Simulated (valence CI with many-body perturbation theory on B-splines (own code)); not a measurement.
**Th⁵⁸⁺: calculated level list**

Computed by relativistic CI+MBPT: four valence electrons over a frozen Dirac-Fock core [Ar] 3d10, radial functions for each j: 11 s, 11 p, 10 d, 8 f, 5 g, 2 h, with the one-electron correlation potential Σ1, the two-electron term Σ2, the three-electron term Σ3, Breit, model QED; selected CI, second order for the rest, scaled by the run's own slope (own B-spline code, finite nucleus).

The last digits are not significant, and no measured levels were compared; by estimate large intervals hold to a few tenths of a per cent, small ones and those within an open d or f shell to about a per cent. Among the levels kept, up to 430 cm⁻¹ of a level comes from second order outside the variational space, and about a tenth of that is noise between levels of different J, which matters for small intervals.

Levels 46 to 90 of 182, with energies above the lowest level, (4s^2 4p1/2^2) J=0. "Leading %" is the weight of the configuration and term that name the level; weights of strongly mixed levels are sums over their largest components and can fall short. In the jj column 3d3/2^4 stands for four electrons in 3d with j = 3/2.

```
No.  Configuration  Term  J  E (eV)  Leading %      g  Second component                   Leading jj
 46        4s4p²4d    ³G  3   915.8         40  0.981   20 % 4s4p²4d ³F  4s 4p1/2 4p3/2 4d3/2 (96 %)
 47        4s4p²4f   ³F°  2   921.7         44  0.638  34 % 4s4p²4f ⁵G°      4s 4p1/2^2 4f5/2 (99 %)
 48        4s4p²4f   ³F°  3   923.1         29  1.064  15 % 4s4p²4f ⁵G°      4s 4p1/2^2 4f5/2 (96 %)
 49        4s4p²4d    ³D  1   931.4         44  0.974   20 % 4s4p²4d ³P  4s 4p1/2 4p3/2 4d3/2 (93 %)
 50        4s4p²4d    ³F  2   935.7         34  0.987   18 % 4s4p²4d ¹D  4s 4p1/2 4p3/2 4d3/2 (90 %)
 51        4s4p²4d    ³P  0   935.9         73          13 % 4s4p²4d ¹S  4s 4p1/2 4p3/2 4d3/2 (85 %)
 52        4s4p²4d    ⁵D  4   936.5         47  1.387   34 % 4s4p²4d ⁵F  4s 4p1/2 4p3/2 4d5/2 (99 %)
 53        4s4p²4f   ³F°  4   940.8         38  1.256  19 % 4s4p²4f ⁵D°      4s 4p1/2^2 4f7/2 (99 %)
 54        4s4p²4f   ³G°  3   945.4         26  1.008  22 % 4s4p²4f ¹F°      4s 4p1/2^2 4f7/2 (96 %)
 55        4s4p²4d    ³G  5   950.2         61  1.268   38 % 4s4p²4d ⁵F  4s 4p1/2 4p3/2 4d5/2 (99 %)
 56        4s4p²4d    ³P  2   951.2         37  1.376   16 % 4s4p²4d ⁵P  4s 4p1/2 4p3/2 4d5/2 (97 %)
 57        4s4p²4d    ³F  3   958.5         42  1.261   18 % 4s4p²4d ⁵P  4s 4p1/2 4p3/2 4d5/2 (95 %)
 58        4s4p²4d    ³D  3   964.3         61  1.302   11 % 4s4p²4d ³F  4s 4p1/2 4p3/2 4d5/2 (96 %)
 59        4s4p²4d    ³P  1   965.1         39  1.164   27 % 4s4p²4d ³D  4s 4p1/2 4p3/2 4d5/2 (91 %)
 60        4s4p²4d    ¹G  4   967.5         42  1.157   34 % 4s4p²4d ³F  4s 4p1/2 4p3/2 4d5/2 (94 %)
 61        4s4p²4d    ¹D  2   968.2         35  1.104   15 % 4s4p²4d ³F  4s 4p1/2 4p3/2 4d5/2 (92 %)
 62          4s4p³   ³P°  2   972.3         50  1.454    18 % 4s4p³ ⁵S°            4s 4p3/2^3 (98 %)
 63        4s4p²4d    ³D  3   973.8         41  1.235   26 % 4s4p²4d ³F  4s 4p1/2 4p3/2 4d5/2 (97 %)
 64        4s4p²4d    ³F  4   975.9         53  1.167   30 % 4s4p²4d ³G  4s 4p1/2 4p3/2 4d5/2 (94 %)
 65        4s4p²4d    ³D  1   977.3         40  0.904   26 % 4s4p²4d ¹P  4s 4p1/2 4p3/2 4d5/2 (96 %)
 66        4s4p²4d    ³S  1   985.1         29  1.349   29 % 4s4p²4d ³P  4s 4p1/2 4p3/2 4d5/2 (96 %)
 67        4s4p²4d    ³P  0   985.9         49          41 % 4s4p²4d ¹S  4s 4p1/2 4p3/2 4d5/2 (91 %)
 68        4s4p²4d    ³D  2   986.8         42  1.161   24 % 4s4p²4d ¹D  4s 4p1/2 4p3/2 4d5/2 (94 %)
 69        4s4p²4d    ¹F  3   988.4         44  1.061   26 % 4s4p²4d ³F  4s 4p1/2 4p3/2 4d5/2 (94 %)
 70        4s4p²4d    ³P  2   991.1         42  1.176   17 % 4s4p²4d ³F  4s 4p1/2 4p3/2 4d5/2 (93 %)
 71          4s4p³   ¹P°  1   992.7         36  1.185    24 % 4s4p³ ³D°            4s 4p3/2^3 (98 %)
 72         4s²4d²    ³F  2   995.9         63  0.794    22 % 4s²4d² ¹D          4s^2 4d3/2^2 (88 %)
 73         4s²4d²    ³P  0  1007.5         62           29 % 4s²4d² ¹S          4s^2 4d3/2^2 (89 %)
 74         4s²4d²    ³F  3  1044.6         69  1.055   12 % 4s²4p4f ³F      4s^2 4d3/2 4d5/2 (69 %)
 75         4s²4d²    ¹G  4  1046.4         48  1.042   19 % 4s²4p4f ³G      4s^2 4d3/2 4d5/2 (60 %)
 76          4p³4d   ³F°  2  1050.0         29  1.025    22 % 4p³4d ³D°   4p1/2^2 4p3/2 4d3/2 (92 %)
 77         4s²4d²    ³P  2  1051.0         35  1.096    23 % 4s²4d² ¹D      4s^2 4d3/2 4d5/2 (75 %)
 78          4p³4d   ³P°  0  1054.6         60           23 % 4p³4d ⁵D°   4p1/2^2 4p3/2 4d3/2 (94 %)
 79         4s²4d²    ³P  1  1055.4         93  1.491                        4s^2 4d3/2 4d5/2 (93 %)
 80          4p³4d   ³D°  1  1058.0         33  1.098    27 % 4p³4d ³P°   4p1/2^2 4p3/2 4d3/2 (95 %)
 81        4s²4p4f    ³F  3  1058.7         30  0.999   24 % 4s²4p4f ¹F      4s^2 4p3/2 4f5/2 (70 %)
 82          4p³4d   ³F°  3  1059.6         27  1.084    20 % 4p³4d ³G°   4p1/2^2 4p3/2 4d3/2 (93 %)
 83        4s²4p4f    ³D  2  1062.2         40  0.977   37 % 4s²4p4f ³F      4s^2 4p3/2 4f5/2 (80 %)
 84        4s²4p4f    ³D  1  1063.8         97  0.500                        4s^2 4p3/2 4f5/2 (97 %)
 85        4s²4p4f    ³F  4  1067.6         51  1.143   31 % 4s²4p4f ³G      4s^2 4p3/2 4f7/2 (49 %)
 86        4s²4p4f    ³D  3  1075.8         43  1.159   33 % 4s²4p4f ¹F      4s^2 4p3/2 4f7/2 (96 %)
 87        4s²4p4f    ³G  5  1075.8         98  1.195                        4s^2 4p3/2 4f7/2 (98 %)
 88        4s²4p4f    ¹G  4  1078.0         43  1.116    33 % 4s²4d² ³F      4s^2 4p3/2 4f7/2 (34 %)
 89        4s²4p4f    ¹D  2  1085.4         52  1.084   31 % 4s²4p4f ³D      4s^2 4p3/2 4f7/2 (87 %)
 90        4s4p4d²   ⁵G°  2  1098.0         57  0.518  32 % 4s4p4d² ³F°      4s 4p1/2 4d3/2^2 (95 %)
```

Timing: a run of the calculation behind this took 2.7 min (wall time) on one thread of Arm Neoverse V2. The host was shared, so the time is rough.
